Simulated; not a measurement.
Values are calculated unless marked as measured or tabulated.
The samarium ion Sm2+, configuration [Xe] 4f6. Level of theory: non-relativistic Kohn-Sham, r2SCAN, spin-unpolarised, spherical densities, point nucleus; meta-GGA in the generalised Kohn-Sham scheme; relativity is left out, which matters for an element this heavy (a radial shooting solver on a logarithmic mesh with Libxc functionals).

Normalised radial functions P(r) = r R(r), r in bohr:

r	5s	5p	4f
0.001071	0.0278	0.0005	0.0000
0.001624	0.0407	0.0011	0.0000
0.002482	0.0589	0.0025	0.0000
0.003762	0.0821	0.0056	0.0000
0.005749	0.1096	0.0123	0.0000
0.008715	0.1342	0.0257	0.0000
0.01332	0.1418	0.0518	0.0001
0.02019	0.1074	0.0954	0.0003
0.0306	0.0071	0.1548	0.0014
0.04676	-0.1472	0.2027	0.0061
0.07088	-0.2343	0.1646	0.0232
0.1083	-0.0733	-0.0332	0.0796
0.1642	0.2665	-0.2713	0.2229
0.2509	0.2455	-0.1811	0.5034
0.3803	-0.3219	0.2919	0.8470
0.5765	-0.4126	0.3873	1.0413
0.881	0.4460	-0.3038	0.9096
1.335	0.9660	-0.8718	0.5954
2.041	0.5955	-0.6874	0.2932
3.093	0.1426	-0.2341	0.1028
4.727	0.0095	-0.0279	0.0207

5s: eigenvalue -52.318 eV, 4 radial nodes at r = 0.0313, 0.119, 0.306, 0.726 bohr, <r> = 1.50 bohr, 90 % of the charge inside 2.16 bohr. 5p: eigenvalue -36.145 eV, 3 radial nodes at r = 0.103, 0.299, 0.754 bohr, <r> = 1.68 bohr, 90 % of the charge inside 2.46 bohr. 4f: eigenvalue -18.144 eV, 0 radial nodes, <r> = 0.934 bohr, 90 % of the charge inside 1.62 bohr.

The calculation behind this took 0.12 s on one thread of Intel Xeon Platinum 8375C. The host was shared with other jobs, which can slow a run.
